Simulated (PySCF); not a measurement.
A GIAO shielding run with PySCF 2.14 (density fitting, non-relativistic, gas phase) on `C=C[SiH2]C[SiH2]C(F)(F)F`, C$_{4}$H$_{9}$F$_{3}$Si$_{2}$:

```
$ OMP_NUM_THREADS=1 python probes_run.py task.json out

{"job": {"kind": "nmr", "xc": "PBE0", "basis": "pcSseg-1"}, "charge": 0, "multiplicity": 1}
C     -3.260238    -1.470995    -0.417878
C     -2.617588    -0.299425    -0.489985
Si    -0.768382    -0.143805    -0.716103
C     -0.014716     0.713796     0.793731
Si     1.739935     1.334409     0.658119
C      2.884676    -0.113758     0.086493
F      2.536901    -0.558775    -1.136453
F      4.173000     0.249037     0.020894
F      2.808962    -1.166156     0.918797
H     -2.730312    -2.426483    -0.499705
H     -4.345204    -1.533637    -0.275176
H     -3.212679     0.620307    -0.400813
H     -0.464056     0.677698    -1.929822
H     -0.190252    -1.509990    -0.876222
H     -0.650482     1.585284     1.033966
H     -0.090742     0.027667     1.654793
H      1.881947     2.401004    -0.373898
H      2.289604     1.804741     1.962302
```

Hardware: 1 thread of an Intel Xeon, shared host. The job also computes population analyses, field gradients.

(1) How large is the calculation?

(2) How long does it take, and how much memory does it need?

(3) And these other runs on the same molecule and hardware: GIAO shielding at B97-2/pcSseg-1?

Answers

(1) 88 electrons, 212 basis functions and 1147 auxiliary functions.

(2) 92 s of wall time, with 14 SCF cycles and 5 response iterations; peak memory 0.92 GiB. Times on a shared host scatter by some tens of per cent.

(3) B97-2/pcSseg-1: 212 functions, 85 s.
